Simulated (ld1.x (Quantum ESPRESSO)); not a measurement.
# tantalum (Ta): TM pseudisation with PBEsol, scalar-relativistic reference atom.

The input file (ld1.x (Quantum ESPRESSO) 7.5):

```
&input
   title='Ta', zed=73., rel=1, dft='PBESOL', iswitch=3,
   config='[Xe] 4f14 5d3 6s1 6p1',
   nld=3, rlderiv=2.25, eminld=-5.0, emaxld=5.0, deld=0.02
 /
 &inputp
   pseudotype=2, tm=.true., lloc=1,
   nlcc=.false.,
   file_pseudopw='Ta.UPF', file_wfcaegen='ae.wfc', file_wfcncgen='nc.wfc', file_beta='beta', file_chi='chi'
 /
3
6S  1  0   1.00   0.00  2.05  2.05  0.0
5D  3  2   3.00   0.00  0.55  0.55  0.0
5P  2  1   6.00   0.00  1.70  1.70  0.0
 &test
   configts(1)='5p6 5d3 6s1 6p1'
 /
```

Command:

```bash
ld1.x < Ta.in > Ta.out
```

Output (shortened: banner, matrices, multipoles, cross overlaps and the repeated all-electron block are left out):

```
[... start of the log left out ...]

     Message from routine run_pseudo:
     Warning: convergence not achieved
     Computing logarithmic derivative in   2.26101
     Computing the partial wave expansion
     R is outside the sphere for l=    0 j= 0.00
       no projector for channel:   1
     R is outside the sphere for l=    2 j= 0.00

     ---------------------- Testing the pseudopotential ----------------------

     Ta
     scalar relativistic calculation

     atomic number is 73.00   valence charge is 11.00
     dft =PBESOL   lsd =0 sic =0 latt =0  beta=0.20 tr2=1.0E-14
     mesh =1273 r(mesh) = 100.43799 xmin = -7.00 dx = 0.01250

     n l     nl             e AE (Ry)        e PS (Ry)    De AE-PS (Ry)
     2 1     5P   1( 6.00)       -3.00974       -0.63710       -2.37264  !
     3 2     5D   1( 3.00)       -0.36182       -0.00000       -0.36182  !
     1 0     6S   1( 1.00)       -0.47324       -0.47324        0.00000
     3 1     6P   1( 1.00)       -0.15443       -0.00000       -0.15443  !

     eps = 1.6E-01  iter =201

     Etot =  -31199.511796 Ry,  -15599.755898 Ha, -424490.983085 eV
     Etotps =   -51.716003 Ry,     -25.858001 Ha,    -703.632060 eV

     Ekin =      73.122188 Ry,      36.561094 Ha,     994.878053 eV
     Encl =    -119.194759 Ry,     -59.597379 Ha,   -1621.727311 eV
     Ehrt =      50.163863 Ry,      25.081932 Ha,     682.514129 eV
     Ecxc =      -9.066128 Ry,      -4.533064 Ha,    -123.350955 eV
     Epseu=     -46.741167 Ry,     -23.370584 Ha,    -635.945975 eV

     ---------------------- End of pseudopotential test ----------------------
```

The run took about 3.1 s on one core of a shared server CPU.
